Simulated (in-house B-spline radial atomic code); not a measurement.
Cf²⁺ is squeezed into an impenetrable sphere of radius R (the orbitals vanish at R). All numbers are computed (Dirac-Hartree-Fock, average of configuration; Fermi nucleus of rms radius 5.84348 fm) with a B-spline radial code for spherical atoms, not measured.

Energies in eV above the free ion in [Rn] 5f10:

| R (bohr) | highest level (eV) | [Rn] 5f10 | [Xe] 4f14 5d10 5f11 6s2 6p5 | [Xe] 4f14 5d9 5f10 6s2 6p6 6f1 |
| --- | --- | --- | --- | --- |
| 9.81 | -24.1 | 0 | 24.61 | 146.1 |
| 6.73 | -24.1 | 0.002914 | 24.62 | 148.6 |
| 4.78 | -23.9 | 0.282 | 24.97 | 156.4 |
| 4.24 | -23.4 | 1.037 | 25.82 | 162 |
| 3.66 | -21.9 | 4.275 | 29.24 | 173.4 |
| 2.84 | -14.4 | 33.39 | 58.3 | 225.5 |
| 2.56 | -8.1 | 69.13 | 93.15 | 276 |
| 2.07 | 14.8 | 262.7 | 278.8 | 517.7 |
| 1.8 | 53.7 | 580 | 580.6 | 887.8 |
| 1.6 | 117 | 1087 | 1062 | 1460 |

Problem. Does [Xe] 4f14 5d10 5f11 6s2 6p5 fall below [Rn] 5f10 under compression?

Solution. Yes, between R = 1.8 and 1.6 bohr the order changes (near 1.8 bohr by linear interpolation).

Problem. Does [Xe] 4f14 5d9 5f10 6s2 6p6 6f1 fall below [Rn] 5f10 under compression?

Solution. No, it stays above over the whole range.

The highest level is first positive in the row R = 2.07 bohr, pushed up by confinement above the zero of the free ion's potential. Each configuration is held fixed and needn't be the lowest in the sphere.

Timing: 31 timed runs behind this took 0.83 to 3.3 s of wall time each (median 1 s), on one thread (processor not recorded).
